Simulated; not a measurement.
Reactions of CH7BGe (`[BH2][GeH2][CH3]`).

Computed with an electronic-structure code on PBE0-D4/def2-TZVP structures; ΔE is electronic, products minus reactants. CCSD(T)/CBS is the MP2 limit (def2-TZVPP, def2-QZVPP) plus CCSD(T) − MP2 in def2-TZVPP, frozen cores. This one scheme is used for every species, atoms too. Functionals use def2-TZVPP. B3LYP here is the variant with VWN-RPA as its local correlation; programs differ in this. Open shells (•) are unrestricted, without spin–orbit coupling. Spin–orbit coupling would lower the free atoms: a little for B, C; clearly for Ge. For Ge outer-core shells are correlated without core-valence functions, so the limit isn't a true one: a few kJ/mol of doubt a bond, and 10 to 20 or more in all where bonds break to atoms. Scalar relativity is left out up to krypton. Each species was taken in one conformer, which may not be the lowest. Close contacts that the SMILES don't draw, and that count in the energies: Cl···Al 2.57 Å in `O[Si](F)([AlH2])CCl`.

```json
{"reaction": "`[BH2][GeH2][CH3]` + `O[Si](F)([AlH2])CCl` → `[CH3][GeH2][BH][AlH2]` + `O[SiH](F)CCl`", "MP2/CBS(def2) (kcal/mol)": "4.9", "CCSD/CBS(def2) (kcal/mol)": "3.8", "B3LYP-D4 (kcal/mol)": "4.5", "ωB97M-V (kcal/mol)": "5.2"}
{"reaction": "`[BH2][GeH2][CH3]` → B• + C• + Ge• + 7 H•", "MP2/CBS(def2) (kcal/mol)": "762.4", "CCSD/CBS(def2) (kcal/mol)": "758.4", "B3LYP-D4 (kcal/mol)": "764.8", "ωB97M-V (kcal/mol)": "763.5"}
{"reaction": "`[BH2][GeH2][CH3]` + `BS` → `BSB` + `[CH3][GeH3]`", "MP2/CBS(def2) (kcal/mol)": "-21.3", "CCSD/CBS(def2) (kcal/mol)": "-19.2", "B3LYP-D4 (kcal/mol)": "-19.8", "ωB97M-V (kcal/mol)": "-20.0"}
{"reaction": "`[BH2][GeH2][CH3]` + `CCC(C)CO` → `C[BH][GeH2][CH3]` + `CC(C)CO`", "MP2/CBS(def2) (kcal/mol)": "-13.0", "CCSD/CBS(def2) (kcal/mol)": "-12.6", "B3LYP-D4 (kcal/mol)": "-13.7", "ωB97M-V (kcal/mol)": "-13.4"}
{"reaction": "`[BH2][GeH2][CH3]` + `NCN[SiH3]` → `[BH2][GeH2][SiH3]` + `CNCN`", "MP2/CBS(def2) (kcal/mol)": "19.9", "CCSD/CBS(def2) (kcal/mol)": "18.5", "B3LYP-D4 (kcal/mol)": "16.7", "ωB97M-V (kcal/mol)": "17.9"}
{"reaction": "`[BH2][GeH2][CH3]` → `BC` + `[GeH2]`", "MP2/CBS(def2) (kcal/mol)": "36.7", "CCSD/CBS(def2) (kcal/mol)": "32.3", "B3LYP-D4 (kcal/mol)": "27.8", "ωB97M-V (kcal/mol)": "29.5"}
{"reaction": "`[BH2][GeH2][CH3]` + HCl → `[BH2][GeH2][Cl]` + CH₄", "MP2/CBS(def2) (kcal/mol)": "-22.8", "CCSD/CBS(def2) (kcal/mol)": "-22.5", "B3LYP-D4 (kcal/mol)": "-24.4", "ωB97M-V (kcal/mol)": "-23.5"}
{"reaction": "`[BH2][GeH2][CH3]` + `OC1NCS1` → `[BH2][GeH]([CH3])[OH]` + `C1NCS1`", "MP2/CBS(def2) (kcal/mol)": "-19.5", "CCSD/CBS(def2) (kcal/mol)": "-18.8", "B3LYP-D4 (kcal/mol)": "-16.7", "ωB97M-V (kcal/mol)": "-17.0"}
{"reaction": "`[BH2][GeH2][CH3]` + `N=CO` → `[CH3][GeH2]/[N]=C\\O` + BH₃", "MP2/CBS(def2) (kcal/mol)": "-3.9", "CCSD/CBS(def2) (kcal/mol)": "-1.4", "B3LYP-D4 (kcal/mol)": "-2.4", "ωB97M-V (kcal/mol)": "-1.9"}
{"reaction": "`[BH2][GeH2][CH3]` + `C[NH][ZnH]` → `B[N](C)[ZnH]` + `[CH3][GeH3]`", "MP2/CBS(def2) (kcal/mol)": "-43.3", "CCSD/CBS(def2) (kcal/mol)": "-41.6", "B3LYP-D4 (kcal/mol)": "-43.5", "ωB97M-V (kcal/mol)": "-43.8"}
```

**Question.** Give the CCSD(T)/CBS values in the same order. (Best estimate.)

**Answer.** The program gave: 4.5, 764.9, -19.6, -12.7, 17.9, 33.6, -22.1, -18.2, -1.9, -42.4 kcal/mol.

Largest T1 diagnostic: 0.016, for `B[N](C)[ZnH]`.

Wall-clock times of runs on species here (2 to 18 atoms): PBE0-D4/def2-TZVPP single point (26 runs), 0.2 to 6 s each on 2 to 4 threads, plus one NVIDIA H100 GPU for one of the runs; B97M-V/def2-TZVPP single point (19 runs), 0.7 to 13 s each on 2 to 4 threads, plus one NVIDIA H100 GPU for one of the runs; CCSD(T)/def2-QZVPP single point (7 runs), 0.95 s to 9.2 min each on 2 threads, plus one NVIDIA H100 GPU for one of the runs; PBE0-D4/def2-TZVP relaxation (26 runs), 0.65 s to 1.8 min each on 2 to 4 threads, plus one NVIDIA H100 GPU for one of the runs; MP2/def2-QZVPP single point (17 runs), 7.5 to 45 s each on 2 to 4 threads, plus one NVIDIA H100 GPU for one of the runs; PBE0-D4/def2-TZVP vibrational analysis (18 runs), 1.5 s to 4.8 min each on 2 to 4 threads. They ran on various AMD EPYC, Arm Neoverse and Intel Xeon processors (where recorded). Some hosts and some GPUs were shared, so the times are rough. The program was a development build.
